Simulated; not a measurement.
Reactions of C3H9GeN (`C=C[N](C)[GeH3]`).

Calculated with an electronic-structure code (gas phase, PBE0-D4/def2-TZVP geometries, no zero-point term in ΔE). CBS: MP2 limit from def2 TZ/QZ plus the TZ coupled-cluster correction, frozen cores. This one scheme is used for every species. DFT in def2-TZVPP. For Ga, Ge outer-core shells are correlated without core-valence functions, which leaves a few kJ/mol of doubt a bond. Scalar relativity is left out up to krypton. Each species was taken in one conformer, which may not be the lowest.

```tsv
reaction	CCSD(T)/CBS(def2) (kJ/mol)
`C=C[N](C)[GeH3]` + `CN(C)BF` → `C[N]([GeH3])BF` + `C=CN(C)C`	4
`C=C[N](C)[GeH3]` + `CO[SiH3]` → `CO[SiH2][GeH3]` + `C=CNC`	1
`C=C[N](C)[GeH3]` → `C=CNC` + `[GeH2]`	183
`C=C[N](C)[GeH3]` + `CC=N` → `C/C=[N]\[GeH3]` + `C=CNC`	?
`C=C[N](C)[GeH3]` + `BNC=C` → `B[N]([GeH3])C=C` + `C=CNC`	12
`C=C[N](C)[GeH3]` + `[BH2][GaH][OH]` → `[OH][GaH][GeH3]` + `BN(C)C=C`	-206
`C=C[N](C)[GeH3]` + `[SiH3]S` → `[SH][GeH3]` + `C=CN(C)[SiH3]`	?
`C=C[N](C)[GeH3]` + `S[Si]S` → `CS[Si]S` + `C=C[NH][GeH3]`	-12
`C=C[N](C)[GeH3]` + `C#CO` → `C#COC=C` + `C[NH][GeH3]`	40
`C=C[N](C)[GeH3]` + `OC(O)F` → `OC(F)[O][GeH3]` + `C=CNC`	?
```

Task: Fill in the missing values. (An estimate is asked.)

Result: The calculation gave: `C=C[N](C)[GeH3]` + `CC=N` → `C/C=[N]\[GeH3]` + `C=CNC`: +21.4 kJ/mol; `C=C[N](C)[GeH3]` + `[SiH3]S` → `[SH][GeH3]` + `C=CN(C)[SiH3]`: -30.9 kJ/mol; `C=C[N](C)[GeH3]` + `OC(O)F` → `OC(F)[O][GeH3]` + `C=CNC`: -19.3 kJ/mol.

Largest T1 diagnostic: 0.015, for `S[Si]S`.

Wall-clock times of runs on species here (3 to 14 atoms): PBE0-D4/def2-TZVPP single point (26 runs), 0.45 to 9 s each on 2 to 4 threads, plus one NVIDIA H100 GPU for one of the runs; PBE0-D4/def2-TZVP vibrational analysis (21 runs), 3 s to 4.1 min each on 2 to 4 threads. They ran on various AMD EPYC, Arm Neoverse and Intel Xeon processors (where recorded). Some hosts and some GPUs were shared, so the times are rough. The program was a development build.
